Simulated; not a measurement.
Species: Cm. Configuration: [Rn] 5f7 6d1 7s2. Method: scalar-relativistic Kohn-Sham, BLYP, spin-polarised, spherical densities, finite nucleus; open shells are filled with parallel spins first (spin-orbit coupling, left out, can overturn this in heavy ions); Fermi nuclear charge, rms radius 5.8153 fm; computed with a radial shooting solver on a logarithmic mesh with Libxc functionals.

Normalised radial functions P(r) = r R(r), r in bohr:

r,5f up,7s up,6d up
0.002621,0.0000,0.0397,0.0001
0.004236,0.0000,0.0444,0.0004
0.0069,0.0000,0.0401,0.0013
0.01115,0.0003,0.0189,0.0042
0.01802,0.0014,-0.0225,0.0132
0.02936,0.0071,-0.0629,0.0371
0.04744,0.0314,-0.0414,0.0827
0.07667,0.1137,0.0597,0.1234
0.1249,0.3059,0.0660,0.0574
0.2019,0.4948,-0.1081,-0.1314
0.3262,0.2796,-0.0095,-0.1065
0.5314,-0.4722,0.1726,0.2200
0.8588,-0.9698,-0.1868,0.1296
1.388,-0.7571,-0.1566,-0.3849
2.261,-0.3249,0.4202,-0.6097
3.654,-0.0854,0.5673,-0.4477
5.905,-0.0120,0.2633,-0.1962
9.619,-0.0006,0.0404,-0.0430

5f up: eigenvalue -7.844 eV, 1 radial node at r = 0.401 bohr, <r> = 1.22 bohr, 90 % of the charge inside 1.95 bohr. 7s up: eigenvalue -4.599 eV, 6 radial nodes at r = 0.0142, 0.0590, 0.152, 0.331, 0.697, 1.60 bohr, <r> = 3.77 bohr, 90 % of the charge inside 5.56 bohr. 6d up: eigenvalue -2.229 eV, 3 radial nodes at r = 0.146, 0.386, 0.978 bohr, <r> = 3.09 bohr, 90 % of the charge inside 4.98 bohr.

Run time: the run behind this took 0.4 s of wall time on one thread (processor not recorded).
